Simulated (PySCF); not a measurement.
Calculation: PBE-D3(BJ)/def2-TZVP // PBE0-D3(BJ)/def2-TZVP (PySCF). Isolated molecules, 0 K electronic values unless said otherwise. One relaxed conformer stands for a flexible species; it need not be the lowest. 

Reference species (SMILES): `C=[SiH][SiH2][SiH3]` (C–Si–Si–Si torsion 111°) (neutral, multiplicity 1).

| Quantity | Result |
|---|---|
| HOMO–LUMO gap | 3.24 eV |
| HOMO | -5.63 eV |

Changed species: `[SiH3]/C=[SiH]\[SiH3]`.

**Question.** Predict the effect on the HOMO–LUMO gap and HOMO.

**Answer.** the HOMO–LUMO gap drops by 0.10 eV, to 3.14 eV; the HOMO decreases by 0.26 eV, to -5.89 eV.
